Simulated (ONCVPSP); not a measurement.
# Plane-wave convergence, ONCV potential for erbium (Er)

erbium, optimised norm-conserving Vanderbilt (ONCV), made with ONCVPSP 4.0.1 (PBE, scalar-relativistic). Core [Kr] 4d10, reference 4f12 5s2 5p6 6s1 (charge +1). Waves: 5s+6s: rc 2.05 bohr, ncon 4, nbas 7, qcut 4.8 1/bohr, 3 projectors, debl 1.1 Ha; 5p: rc 1.45 bohr, ncon 4, nbas 8, qcut 6.6 1/bohr, 2 projectors, debl 3.7 Ha; d scattering state at 0.23 Ha: rc 1.60 bohr, ncon 4, nbas 7, qcut 7 1/bohr, 2 projectors, debl 1.3 Ha; 4f: rc 1.25 bohr, ncon 3, nbas 8, qcut 13.9 1/bohr, local. Local part: the f channel. Core correction: Teter function, fcfact 4.5, rcfact 1.2.

In the d channel the program set the typed energies aside and used 0.050, 1.350 Ha.

Question: For each optimised wave give the share of its norm inside rc, the residual kinetic energy above qcut (Ha) and the cutoffs (Ha) for errors of 10, 1, 0.1 and 0.01 mHa per electron.

Answer:

```
         wave  norm inside rc  residual KE  10 mHa  1 mHa  0.1 mHa  0.01 mHa
           5s           0.953      1.8e-04     4.4    9.4     16.3      30.5
           6s           0.069      2.0e-04     3.0    9.1     13.9      35.0
s projector 3           0.116      8.1e-04     6.8   11.2     20.1      36.3
           5p           0.524      6.2e-04    14.9   20.6     73.7      97.6
p projector 2           0.062      8.3e-04    14.8   21.5     39.3      87.3
d projector 1           0.070      8.5e-07     5.8    8.6     11.2      19.1
d projector 2           0.178      2.2e-04     8.3   11.3     51.9      89.1
           4f           0.849      1.8e-05    71.2   80.6     88.1     205.8
```

The occupied waves need 81 Ha and 88 Ha for 1 and 0.1 mHa. Note: ghosts flagged at negative energy: s at -229.8 eV, p at -203.1 eV; GHOST(+) flagged for d at 156.1 eV, s at 503.7 eV. A true bound ghost makes a file unfit for plane-wave use. Tests left out (the all-electron energies of this program are off by 10 to 40 meV for near-neutral 4f atoms).

The ONCVPSP run behind this took 4.2 s on one thread (processor not recorded).
